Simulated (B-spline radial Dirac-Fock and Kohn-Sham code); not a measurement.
**Levels of muonic ²²³Fr**

Nucleus: ²²³Fr, Gaussian distribution, rms radius 5.6951 fm (measured, Angeli and Marinova 2013).

The computed values come from a radial atomic solver: the Dirac equation of a negative muon with reduced mass in the field of a spherical finite nucleus, with the Uehling potential to all orders; nuclear polarisation, deformation, hyperfine structure, self-energy, higher-order vacuum polarisation, relativistic recoil and electron screening are left out.

```
level  binding (keV)  point nucleus, no QED (keV)  vacuum polarisation (keV)  ⟨r⟩ (fm)
1s1/2          11600                        24010                     74.463       7.9
2s1/2           4027                         6184                     22.444      23.0
2p1/2           5356                         6184                     36.098      14.7
2p3/2           5140                         5462                     33.126      15.5
3s1/2           1982                         2664                      8.830      47.0
3p1/2           2392                         2664                     12.248      36.3
3p3/2           2335                         2449                     11.588      37.2
3d3/2           2452                         2449                     12.308      29.3
3d5/2           2399                         2392                     11.488      30.3
```

Question: By how much does the finite nuclear size lower the 1s binding energy?

Answer: By 12480 keV, 51.99 % of the point-nucleus value (point value plus vacuum polarisation less the binding energy). The 1s orbit has ⟨r⟩ = 7.9 fm.
